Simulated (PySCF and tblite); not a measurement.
The numbers below are computed, except where a source is named.
## Dynamics report: rearrangement

System: C8H7F, numbered as in [F:1][C@@:2]12[CH:3]=[CH:4][C@H:5]3[CH:6]=[CH:7][C@@H:8]1[C@@H:9]23.

Motion: Cope rearrangement (breaking C2–C8, making C4–C6). Geometries: PBE0-D3(BJ)/def2-SVP; energies: revPBE/pcSseg-1 + D3(BJ); zero-point and thermal terms from GFN2-xTB harmonic modes (soft modes blended into free rotors). Rates follow Eyring's equation with the number of equivalent paths and no tunnelling. Run with tblite and PySCF.

| point | symmetry | E(GFN2) kcal/mol | E(DFT) kcal/mol | ZPE change kcal/mol | lowest mode cm⁻¹ | dipole D |
| --- | --- | --- | --- | --- | --- | --- |
| start | C1 | 0.0 | 0.0 | 0.00 | 236 | 1.41 |
| saddle | C1 | 5.9 | 5.1 | -0.88 | 447i | 1.09 |
| end | C1 | -2.8 | -2.0 | 0.39 | 165 | 1.35 |

```json
{
  "Electronic barrier": "5.1 kcal/mol",
  "Barrier with zero-point energy": "4.2 kcal/mol",
  "ΔH‡ (298 K)": "4.1 kcal/mol",
  "ΔS‡ (298 K, symmetry apart)": "-1.0 cal/(mol K)",
  "Paths": "1 equivalent path",
  "End point": "a different minimum",
  "Mean lifetime of the start against this motion at 298 K": "270 ps",
  "Cost": "11 min on 1 thread of Intel Xeon Platinum 8259CL @ 2.50GHz, shared host (rough), peak memory 0.72 GiB, launched as `OMP_NUM_THREADS=1 python ens_run.py task.json out`"
}
```

```tsv
T/K	ΔG‡ kcal/mol	k s⁻¹	ΔG kcal/mol	k back s⁻¹
150	4.3	1.8×10⁶	-1.7	6760
200	4.3	8.1×10⁷	-1.7	1.2×10⁶
250	4.3	8.2×10⁸	-1.7	2.7×10⁷
298	4.4	3.7×10⁹	-1.7	2.1×10⁸
350	4.5	1.2×10¹⁰	-1.7	1×10⁹
400	4.5	2.8×10¹⁰	-1.7	3.3×10⁹
500	4.7	9.5×10¹⁰	-1.7	1.7×10¹⁰
```

ΔG and ΔG‡ leave out symmetry numbers and mirror images; rates count paths: 1 out, 1 back.
